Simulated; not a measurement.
`[F][Zr]([F])([F])[I]` + `CNC` → `C[N](C)[Zr]([F])([F])[I]` + H–F at 500 K and 1 bar (ligand exchange at a Zr–F bond).

Program: an electronic-structure code. Geometries: PBE0-D4/def2-TZVP. ΔE: electronic, gas phase. CCSD(T)/CBS adds triple-zeta CCSD(T) − MP2 to the extrapolated MP2 energy (def2 sets, frozen cores). This one scheme is used for every species. Elements past krypton have def2 core potentials. For I, Zr outer-core shells are correlated without core-valence functions, which leaves a few kJ/mol of doubt a bond. Each species was taken in one conformer, which may not be the lowest.

```json
{"species": "`[F][Zr]([F])([F])[I]`", "CCSD(T)/CBS energy (Eh)": "-644.12135", "H − E (kJ/mol)": "58.4", "S (J/(mol·K))": "414.8"}
{"species": "`CNC`", "CCSD(T)/CBS energy (Eh)": "-135.00321", "H − E (kJ/mol)": "273.8", "S (J/(mol·K))": "313.8"}
{"species": "`C[N](C)[Zr]([F])([F])[I]`", "CCSD(T)/CBS energy (Eh)": "-678.69901", "H − E (kJ/mol)": "291.8", "S (J/(mol·K))": "547.8"}
{"species": "H–F", "CCSD(T)/CBS energy (Eh)": "-100.39570", "H − E (kJ/mol)": "39.4", "S (J/(mol·K))": "188.7"}
```

H − E and S are ideal-gas, rigid-rotor, harmonic terms from PBE0-D4/def2-TZVP, for one conformer and one mirror image of each species. 1 Eh = 2625.50 kJ/mol, R = 8.31446 J/(mol·K).

Question: By hand: ΔE, ΔH, ΔS and ΔG.

Answer: ΔE = (-678.69901) + (-100.39570) − (-644.12135) − (-135.00321) = 0.02985 Eh = 78.4 kJ/mol. Δ(H − E) = 291.8 + 39.4 − 58.4 − 273.8 = -1.0, so ΔH = 77.4 kJ/mol. ΔS = 547.8 + 188.7 − 414.8 − 313.8 = 7.9 J/(mol·K). ΔG = 77.4 − 500 × (7.9)/1000 = 73.5 kJ/mol.

Question: By hand: the equilibrium constant, and the temperature at which ΔG would vanish if ΔH and ΔS stayed fixed.

Answer: log₁₀ K = −ΔG/(RT ln 10) = -7.7. ΔG = 0 at ΔH/ΔS = 9797 K, far beyond where these terms or the molecules hold.

The number of gas molecules stays the same, so ΔS is small and ΔH decides. A doubt of 5 kJ/mol in ΔE shifts log₁₀ K by 0.5 here. Other conformers and mirror images would add mixing entropy, several J/(mol·K) or more a flexible species. Modes under 60 cm⁻¹, often nearly free rotors, make the harmonic entropy too high. These are equilibria of isolated gas molecules and say nothing of rates. Largest T1 diagnostic: 0.016 (customary marks: 0.02 for closed shells, 0.045 for open ones).

Wall-clock times of runs on species here (2 to 13 atoms): PBE0-D4/def2-TZVP relaxation (4 runs), 0.76 s to 2.3 min each on 2 to 4 threads, plus one NVIDIA H100 GPU for one of the runs; PBE0-D4/def2-TZVP vibrational analysis (4 runs), 1.2 s to 3.8 min each on 2 to 4 threads, plus one NVIDIA H100 GPU for one of the runs. They ran on AMD EPYC 7R13 or Arm Neoverse V1 (where recorded). Some hosts and some GPUs were shared, so the times are rough. The program was a development build.
